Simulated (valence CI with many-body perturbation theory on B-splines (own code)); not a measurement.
**Forbidden lines of Sg²³⁺**

Calculated by relativistic CI+MBPT: five valence electrons over a frozen Dirac-Fock core [Xe] 4f14 5d10, a basis of 7 s, 7 p, 7 d, 7 f, 4 g, 2 h functions for each j, with the one-electron correlation potential Σ1, the two-electron term Σ2, the three-electron term Σ3, Breit, model QED; selected CI, second order for the rest (own B-spline code, finite nucleus).

No measured spectrum was set against this ion. As an estimate, terms of the open shell hold to a few per cent of their energy, and close levels can change places; configurations with another count of f electrons can be misplaced by thousands of cm⁻¹. Core correlation moves these levels by up to 14000 cm⁻¹, and in measured spectra 5 to 20 % of such shifts remained as error; rates that hang on mixing are uncertain with them. Among the levels kept, up to 380 cm⁻¹ of a level comes from second order outside the variational space, and about a tenth of that is noise between levels of different J, which matters for small intervals. The start configuration was taken from a lighter ion of the sequence.

Lines 51 to 100 of 118 in falling wavelength, among levels below 145180 cm⁻¹, chosen from the decays that carry over 1 % of a level's rate. Wavelengths and rates use the calculated energies, so an error of 2000 cm⁻¹ moves a line at 251.9 nm by 5 % and its rate by three times that or more. S is in atomic units (e²a₀⁴ for E2 and M2, e²a₀⁶ for E3), for M1 in squared Bohr magnetons. Weak lines are less certain than strong ones. Lines between different terms over intervals too small for the method are left out, as are lines whose strength nearly cancels. The highest levels of a list are the least certain.

Levels are named by their leading jj configuration (3d3/2^4 stands for four electrons in 3d with j = 3/2), which in mixed levels can hold well under half, so a name can repeat and another be missing. Letters in brackets count levels of one name in rising energy.

```tsv
λ vac (nm)	Upper	Lower	Type	A (s⁻¹)	S (a.u.)
251.9	(5f5/2^2 5f7/2 6s^2) J=11/2 [b]	(5f5/2^2 5f7/2 6s^2) J=11/2 [a]	M1	3.82e+01	2.72e-01
251.9	(5f5/2 5f7/2^2 6s^2) J=7/2 [a]	(5f5/2^2 5f7/2 6s^2) J=7/2 [a]	M1	4.55e+02	2.16e+00
251.8	(5f5/2^2 5f7/2 6s^2) J=5/2 [b]	(5f5/2^3 6s^2) J=5/2	M1	5.20e+02	1.85e+00
243.6	(5f5/2 5f7/2^2 6s^2) J=7/2 [b]	(5f5/2 5f7/2^2 6s^2) J=7/2 [a]	M1	5.15e+01	2.21e-01
241.4	(5f5/2 5f7/2^2 6s^2) J=9/2 [c]	(5f5/2 5f7/2^2 6s^2) J=9/2 [a]	M1	3.36e+02	1.75e+00
238.2	(5f5/2 5f7/2^2 6s^2) J=7/2 [a]	(5f5/2^2 5f7/2 6s^2) J=5/2 [a]	M1	1.46e+03	5.83e+00
236.6	(5f5/2 5f7/2^2 6s^2) J=5/2 [a]	(5f5/2^2 5f7/2 6s^2) J=7/2 [b]	M1	2.01e+02	5.92e-01
234.6	(5f5/2 5f7/2^2 6s^2) J=13/2 [b]	(5f5/2^2 5f7/2 6s^2) J=11/2 [b]	M1	3.11e+02	2.09e+00
233.0	(5f5/2 5f7/2^2 6s^2) J=15/2	(5f5/2^2 5f7/2 6s^2) J=13/2	M1	7.55e+02	5.67e+00
229.4	(5f5/2^2 5f7/2 6s^2) J=7/2 [c]	(5f5/2^2 5f7/2 6s^2) J=7/2 [b]	M1	9.57e+01	3.43e-01
225.0	(5f5/2 5f7/2^2 6s^2) J=9/2 [b]	(5f5/2^2 5f7/2 6s^2) J=7/2 [b]	M1	1.21e+03	5.12e+00
223.1	(5f5/2^2 5f7/2 6s^2) J=9/2 [b]	(5f5/2^2 5f7/2 6s^2) J=11/2 [a]	M1	1.42e+01	5.84e-02
221.8	(5f5/2 5f7/2^2 6s^2) J=11/2 [a]	(5f5/2^2 5f7/2 6s^2) J=13/2	M1	1.29e+02	6.25e-01
220.0	(5f5/2 5f7/2^2 6s^2) J=3/2 [a]	(5f5/2^2 5f7/2 6s^2) J=3/2 [a]	M1	1.77e+03	2.79e+00
219.3	(5f5/2 5f7/2^2 6s^2) J=3/2 [a]	(5f5/2^2 5f7/2 6s^2) J=5/2 [a]	M1	2.73e+02	4.26e-01
218.5	(5f5/2 5f7/2^2 6s^2) J=3/2 [b]	(5f5/2^2 5f7/2 6s^2) J=5/2 [b]	M1	3.10e+02	4.79e-01
218.2	(5f5/2 5f7/2^2 6s^2) J=3/2 [b]	(5f5/2^2 5f7/2 6s^2) J=3/2 [b]	M1	6.71e+02	1.03e+00
218.0	(5f5/2 5f7/2^2 6s^2) J=3/2 [b]	(5f5/2^2 5f7/2 6s^2) J=1/2	M1	1.16e+03	1.79e+00
216.1	(5f5/2 5f7/2^2 6s^2) J=9/2 [a]	(5f5/2^2 5f7/2 6s^2) J=9/2 [a]	M1	1.43e+03	5.37e+00
205.0	(5f5/2 5f7/2^2 6s^2) J=7/2 [a]	(5f5/2^2 5f7/2 6s^2) J=9/2 [a]	M1	2.60e+01	6.63e-02
204.0	(5f5/2 5f7/2^2 6s^2) J=13/2 [a]	(5f5/2^2 5f7/2 6s^2) J=11/2 [a]	M1	2.45e+03	1.08e+01
199.9	(5f5/2^2 5f7/2 6s^2) J=9/2 [a]	(5f5/2^3 6s^2) J=9/2	M1	1.10e+03	3.24e+00
197.8	(5f5/2 5f7/2^2 6s^2) J=5/2 [a]	(5f5/2^2 5f7/2 6s^2) J=7/2 [a]	M1	4.47e+02	7.69e-01
196.2	(5f5/2 5f7/2^2 6s^2) J=5/2 [b]	(5f5/2^2 5f7/2 6s^2) J=5/2 [b]	M1	1.32e+03	2.23e+00
196.2	(5f5/2 5f7/2^2 6s^2) J=11/2 [a]	(5f5/2^2 5f7/2 6s^2) J=9/2 [a]	M1	8.72e+02	2.93e+00
196.0	(5f5/2 5f7/2^2 6s^2) J=5/2 [b]	(5f5/2^2 5f7/2 6s^2) J=3/2 [b]	M1	6.43e+02	1.08e+00
195.2	(5f5/2 5f7/2^2 6s^2) J=13/2 [b]	(5f5/2^2 5f7/2 6s^2) J=15/2	M1	1.36e+02	5.25e-01
192.8	(5f5/2^2 5f7/2 6s^2) J=7/2 [c]	(5f5/2^2 5f7/2 6s^2) J=7/2 [a]	M1	2.17e+01	4.62e-02
190.1	(5f7/2^3 6s^2) J=15/2	(5f5/2 5f7/2^2 6s^2) J=13/2 [a]	M1	2.08e+03	8.49e+00
189.7	(5f5/2 5f7/2^2 6s^2) J=5/2 [a]	(5f5/2^2 5f7/2 6s^2) J=3/2 [a]	M1	4.71e+02	7.16e-01
189.7	(5f5/2 5f7/2^2 6s^2) J=9/2 [b]	(5f5/2^2 5f7/2 6s^2) J=7/2 [a]	M1	9.30e+01	2.35e-01
189.3	(5f5/2 5f7/2^2 6s^2) J=5/2 [a]	(5f5/2^2 5f7/2 6s^2) J=5/2 [a]	M1	1.80e+02	2.71e-01
185.9	(5f5/2^2 5f7/2 6s^2) J=1/2	(5f5/2^3 6s^2) J=3/2	M1	8.50e+02	4.05e-01
185.8	(5f5/2^2 5f7/2 6s^2) J=3/2 [b]	(5f5/2^3 6s^2) J=3/2	M1	3.25e+01	3.09e-02
185.5	(5f5/2^2 5f7/2 6s^2) J=5/2 [b]	(5f5/2^3 6s^2) J=3/2	M1	4.76e+02	6.76e-01
183.1	(5f5/2 5f7/2^2 6s^2) J=17/2	(5f5/2^2 5f7/2 6s^2) J=15/2	M1	6.75e+02	2.77e+00
178.1	(5f5/2 5f7/2^2 6s^2) J=9/2 [c]	(5f5/2^2 5f7/2 6s^2) J=9/2 [b]	M1	3.38e+02	7.08e-01
172.8	(5f5/2 5f7/2^2 6s^2) J=1/2	(5f5/2^2 5f7/2 6s^2) J=3/2 [a]	M1	1.58e+02	6.06e-02
169.2	(5f5/2^2 5f7/2 6s^2) J=7/2 [a]	(5f5/2^3 6s^2) J=9/2	M1	2.42e+02	3.47e-01
168.8	(5f5/2 5f7/2^2 6s^2) J=5/2 [b]	(5f5/2^2 5f7/2 6s^2) J=7/2 [b]	M1	6.13e+02	6.56e-01
168.4	(5f5/2 5f7/2^2 6s^2) J=11/2 [b]	(5f5/2^2 5f7/2 6s^2) J=13/2	M1	1.26e+02	2.67e-01
168.0	(5f5/2 5f7/2^2 6s^2) J=9/2 [a]	(5f5/2^2 5f7/2 6s^2) J=11/2 [a]	M1	3.13e+02	5.51e-01
163.2	(5f5/2 5f7/2^2 6s^2) J=9/2 [c]	(5f5/2^2 5f7/2 6s^2) J=11/2 [b]	M1	3.77e+02	6.08e-01
158.3	(5f5/2 5f7/2^2 6s^2) J=13/2 [b]	(5f5/2^2 5f7/2 6s^2) J=13/2	M1	3.12e+02	6.41e-01
155.8	(5f5/2 5f7/2^2 6s^2) J=7/2 [b]	(5f5/2^2 5f7/2 6s^2) J=5/2 [b]	M1	7.55e+02	8.46e-01
155.7	(5f5/2 5f7/2^2 6s^2) J=11/2 [a]	(5f5/2^2 5f7/2 6s^2) J=11/2 [a]	M1	3.19e+02	5.36e-01
154.8	(5f5/2 5f7/2^2 6s^2) J=3/2 [b]	(5f5/2^2 5f7/2 6s^2) J=5/2 [a]	M1	4.71e+02	2.59e-01
153.2	(5f5/2 5f7/2^2 6s^2) J=11/2 [b]	(5f5/2^2 5f7/2 6s^2) J=9/2 [a]	M1	5.65e+01	9.04e-02
148.4	(5f5/2^2 5f7/2 6s^2) J=7/2 [b]	(5f5/2^3 6s^2) J=9/2	M1	3.12e+01	3.03e-02
148.1	(5f5/2 5f7/2^2 6s^2) J=5/2 [b]	(5f5/2^2 5f7/2 6s^2) J=7/2 [a]	M1	4.02e+02	2.90e-01
```

Run time: the calculation behind this took 27 min of wall time on one thread of Arm Neoverse V1. The host was shared with other jobs, which can slow a run.
